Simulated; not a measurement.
Cf82+, 16 electrons, occupied as [Ne] 3s2 3p4 (the NIST ground configuration).

Calculated with a radial shooting solver on a logarithmic mesh with Libxc functionals: Dirac Kohn-Sham, PBE, spin-unpolarised, spherical densities, point nucleus; open shells are shared between the two j in proportion to 2j + 1.

Energy parts (hartree):
part                       energy
total                 -24020.9600
kinetic                32666.0117
electron-nucleus      -58338.4621
Hartree                 1903.0089
exchange-correlation    -251.5185

Orbitals (lengths in bohr, moments of r in powers of bohr; <r^-3> diverges for s and p1/2):
| orbital | occ. | eigenvalue (hartree) | <r^4> | <r^-3> | small-component weight |
|---|---|---|---|---|---|
| 1s1/2 | 2 | -5269.093 | 1.377e-07 | - | 1.49e-01 |
| 2s1/2 | 2 | -1233.094 | 0.00001733 | - | 3.60e-02 |
| 2p1/2 | 2 | -1203.709 | 9.678e-06 | - | 3.60e-02 |
| 2p3/2 | 4 | -1006.207 | 0.00002009 | 45630 | 2.98e-02 |
| 3s1/2 | 2 | -490.1354 | 0.0004946 | - | 1.40e-02 |
| 3p1/2 | 1.33333 | -479.3467 | 0.0004011 | - | 1.39e-02 |
| 3p3/2 | 2.66667 | -425.7840 | 0.0006463 | 13720 | 1.22e-02 |
| 3d3/2 | 0 | -413.1615 | 0.0003647 | 2526 | 1.19e-02 |
| 3d5/2 | 0 | -401.9243 | 0.0004168 | 1872 | 1.16e-02 |
| 4s1/2 | 0 | -258.1574 | 0.005701 | - | 7.23e-03 |

The highest occupied level is 3p3/2 at -11586.2 eV. Summed over all electrons, <r^2> = 0.1364 bohr^2, which gives a Langevin (diamagnetic) susceptibility term of -0.108 x 10^-6 cm^3/mol. The density falls to 0.001 e/bohr^3 at r = 0.42 bohr.

Timing: the run behind this took 0.06 s of wall time on one thread (processor not recorded).
